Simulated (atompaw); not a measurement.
# Pseudopotential generation for oxygen: PAW (atompaw), LDA (PW92), scalar-relativistic.

atompaw 4.2.0.5 input, output lines left out:

```
O 8
LDA-PW scalarrelativistic loggrid 1500 logderivrange -4 5 226
2 2 0 0 0 0
2 0 1
2 1 5
0 0 0
c
v
v
2
1.10 0.80 0.85 0.75
y
1.2
n
y
0.25
n
y
0.15
y
1.95
n
custom polynom2 7 10 vanderbiltortho sinc
3 0 troulliermartins
0.60
1.10
1.10
1.10
0.80
1.10
```

(1) Is a potential produced?

Results:

(1) No. atompaw 4.2.0.5 stopped with "atompaw: The overlap operator has at least one negative eigenvalue!": the overlap operator built from these waves and projectors is not positive definite.

The atompaw run behind this lasted 1.4 s of wall time on one thread (processor not recorded).
